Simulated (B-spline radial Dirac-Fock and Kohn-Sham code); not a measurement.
**Mt¹⁰⁷⁺: scattering cross sections and density moments**

System: Mt¹⁰⁷⁺, 1s2 (predicted ground configuration).

Input of the calculation (task.json; shells as n, l, electrons):

```json
{"items": [{
  "Z": 109,
  "q": 107,
  "cfg": [[1, 0, 2]],
  "A": 277,
  "rrms": 6.0196,
  "do": ["scatter"],
  "s": [0.0, 0.09, 0.11, 0.13, 0.16, 0.19, 0.23, 0.28, 0.34, 0.41, 0.49, 0.6, 0.72, 0.87, 1.06, 1.28, 1.55, 1.88, 2.27, 2.75, 3.33, 4.03, 4.88],
  "pz": [0, 0.1, 0.2, 0.3, 0.4, 0.5, 0.6, 0.8, 1.0, 1.2, 1.4, 1.6, 1.8, 2.0, 2.5, 3.0, 4.0, 5.0, 7.0, 10.0, 15.0, 20.0, 30.0, 40.0, 60.0, 100.0],
  "hv_scatter": [2000, 8047.8, 17479.3, 20000, 30000, 50000, 100000, 200000]
}]}
```

Run with: `python xray_run.py task.json out`

The computed values come from a B-spline atomic structure program: configuration-average Dirac-Fock orbitals.

```
Sum of ⟨r⟩                          : 0.02057 bohr
Sum of ⟨r²⟩                         : 0.0003065 bohr²
Sum of ⟨1/r⟩                        : 348.59 per bohr
Langevin diamagnetic susceptibility : -0.000243 × 10⁻⁶ cm³/mol
Lamb shielding (α²/3)Σ⟨1/r⟩         : 6188 ppm
```

Coherent scattering is the Thomson cross section weighted by f₀², without anomalous dispersion; incoherent scattering is Klein-Nishina weighted by S. The Lamb formula is the non-relativistic shielding expression. Electron correlation is left out. A dash stands where the photon energy is too low for the impulse approximation behind that column.

```
hν (keV)  coherent (b)  incoherent (b)  incoherent per electron (b)
       2         2.661               –                            –
  8.0478         2.660               –                            –
 17.4793         2.655               –                            –
      20         2.653               –                            –
      30         2.644               –                            –
      50         2.613               –                            –
     100         2.479               –                            –
     200         2.057               –                            –
```
